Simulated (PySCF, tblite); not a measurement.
Isomers of C5H8NO (doublet state), one GFN2-xTB conformer each. Single-point energies are computed at B3LYP/pcH-1 (PySCF, gas phase, no added dispersion term), electronic only. GFN2-xTB treats the open shell by occupation alone, and not every SCF solution was tested for stability.

Problem. Rank them by B3LYP/pcH-1 energy, lowest first (kcal/mol).
A. `[CH3:1]/[CH:2]=[N:3]\[CH:4][CH2:5][CH:6]=[O:7]` (doublet state) with C2–N3–C4–C5 -159°, N3–C4–C5–C6 94°, C4–C5–C6–O7 95°
B. `[NH2:1][C@@H:2]1[CH:3][C:4](=[O:5])[CH2:6][CH2:7]1` (doublet state) with H–N1–C2–C3 -79° and 43°, N1–C2–C3–C4 -133°, C2–C3–C4–O5 180°, C3–C4–C6–C7 17°, C4–C6–C7–C2 -24°
C. `[NH2:1][C@H:2]1[CH:3][CH2:4][C:5](=[O:6])[CH2:7]1` (doublet state) with H–N1–C2–C3 168° and 49°, N1–C2–C3–C4 129°, C2–C3–C4–C5 0°, C3–C4–C5–O6 172°, C4–C5–C7–C2 14°
D. `[CH3:1][CH:2][C@H:3]([C:4]#[N:5])[O:6][CH3:7]` (doublet state) with C1–C2–C3–C4 -85°, C2–C3–O6–C7 178°
E. `[CH3:1]/[CH:2]=[N:3]\[CH2:4][CH:5][CH:6]=[O:7]` (doublet state) with C2–N3–C4–C5 79°, N3–C4–C5–C6 -10°, C4–C5–C6–O7 -177°
F. `[CH2:1][N:2]([CH:3]=[O:4])[CH2:5][CH:6]=[CH2:7]` (doublet state) with H–C1–N2–C3 179° and 0°, C1–N2–C3–O4 180°, C1–N2–C5–C6 65°, N2–C5–C6–C7 -132°

Solution. B (0.0), C (9.0), F (11.5), A (14.1), E (20.8), D (27.7).

As drawn, the lowest has an N–H bond, which the highest lacks. Neighbours under 5.0 kcal/mol apart (N[C@H]1[CH]CC(=O)C1 and [CH2]N(C=O)CC=C; [CH2]N(C=O)CC=C and C/C=N\[CH]CC=O) can change places with a better method, another conformer or zero-point energy. GFN2-xTB itself gives, in the same order: 0.0, 11.6, 13.1, 14.2, 22.8, 36.6. Both levels put the same isomer lowest; measured from each level's own lowest isomer, the values differ by up to 8.9 kcal/mol (C[CH][C@H](C#N)OC: 36.6 against 27.7).

Problem. What happens when harmonic zero-point energies from GFN2-xTB frequencies are added?

Solution. 
```tsv
SMILES	ZPE (kcal/mol)	electronic (kcal/mol)	with ZPE (kcal/mol)
N[C@@H]1[CH]C(=O)CC1	76.5	0.0	0.0
N[C@H]1[CH]CC(=O)C1	75.0	9.0	7.5
[CH2]N(C=O)CC=C	74.0	11.5	9.1
C/C=N\[CH]CC=O	73.7	14.1	11.3
C/C=N\C[CH]C=O	73.5	20.8	17.8
C[CH][C@H](C#N)OC	73.3	27.7	24.5
```

The zero-point energies span 3.2 kcal/mol. The order is unchanged.

Wall-clock times with 15 atoms in the input, where recorded: PySCF (6 runs), 50 s to 1.8 min each. They ran on one thread of various AMD EPYC and Arm Neoverse processors (where recorded). The times give a sense of scale. Some hosts were shared with other jobs.
